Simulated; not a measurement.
(arene)W(CO)3: PBE0-D4/def2-TZVP single points on relaxed structures, gas phase. Core potentials for W, no spin–orbit coupling. Singlets are spin-restricted. Sets without diffuse functions give affinities that are too small. Names give formal oxidation states. A dash marks a value that wasn't run or was left out as unsound. The structures are stationary points that may keep the symmetry of their start. Remarks come from the PBE and PBE0 runs and from stability tests at other levels; not every state was tested. A HOMO above zero means that the electron is unbound at that level and held by the basis, or that self-interaction error raises the level; the energy of removing that electron tells which. HOMO above LUMO (over both spins in singlets and doublets, within one spin in higher multiplets; at PBE or PBE0), or a gap under 0.15 eV within one spin, warns that the state may not be the lowest or that an electron is smeared out.

Estimate the order by vertical IE (eV), lowest first.
A. W(C6H5NMe2)(CO)3 (C11H11NO3W) (singlet)
B. W(C6H5Cl)(CO)3 (C9H5ClO3W) (singlet)
C. W(C6H5CF3)(CO)3 (C10H5F3O3W) (singlet)

A (7.09), B (7.67), C (7.91).

In full:

```json
{"species": "W(C6H5Cl)(CO)3 (C9H5ClO3W)", "atoms": "19", "state": "singlet", "geometry": "r2SCAN-D4/def2-SVP", "HOMO (eV)": "-6.21", "LUMO (eV)": "-1.83", "gap (eV)": "4.38", "vertical IE (eV)": "7.67", "vertical EA (eV)": "–", "lowest of the spins relaxed": "singlet, of singlet/triplet", "point group (within 0.1 Å)": "Cs", "remarks": "–"}
{"species": "W(C6H5CF3)(CO)3 (C10H5F3O3W)", "atoms": "22", "state": "singlet", "geometry": "PBE-D4/def2-SVP", "HOMO (eV)": "-6.43", "LUMO (eV)": "-2.17", "gap (eV)": "4.25", "vertical IE (eV)": "7.91", "vertical EA (eV)": "0.75", "lowest of the spins relaxed": "singlet, of singlet/triplet", "point group (within 0.1 Å)": "–", "remarks": "gap within one spin near zero at PBE or PBE0 (+1 doublet), HOMO above zero (-1 doublet)"}
{"species": "W(C6H5NMe2)(CO)3 (C11H11NO3W)", "atoms": "27", "state": "singlet", "geometry": "PBE-D4/def2-SVP", "HOMO (eV)": "-5.66", "LUMO (eV)": "-1.48", "gap (eV)": "4.18", "vertical IE (eV)": "7.09", "vertical EA (eV)": "0.12", "lowest of the spins relaxed": "singlet, of singlet/triplet", "point group (within 0.1 Å)": "–", "remarks": "HOMO above zero (-1 doublet)"}
```

The gap (eV) runs from 4.18 (W(C6H5NMe2)(CO)3) to 4.38 (W(C6H5Cl)(CO)3). The vertical IE (eV) runs from 7.09 (W(C6H5NMe2)(CO)3) to 7.91 (W(C6H5CF3)(CO)3).

Wall-clock times, where recorded: PBE0-D4/def2-TZVP single point (11 runs, 19 to 27 atoms), 3.9 to 23 s each; PBE-D4/def2-SVP relaxation (2 runs, 22 to 27 atoms), 17 to 23 s each; r2SCAN-D4/def2-SVP relaxation (19 atoms), 75 s. They ran on one NVIDIA H100 GPU, with 2 threads of AMD EPYC 7R13. Launch command of the longest: `dft run in.yaml --threads 2 --pin off --events-out ev --progress --plain --max-ram 32768MiB --backend cuda --devices 0, --max-vram 18GiB`. Each time covers all that its run computed. The hosts and some GPUs were shared, and the program was a development build.
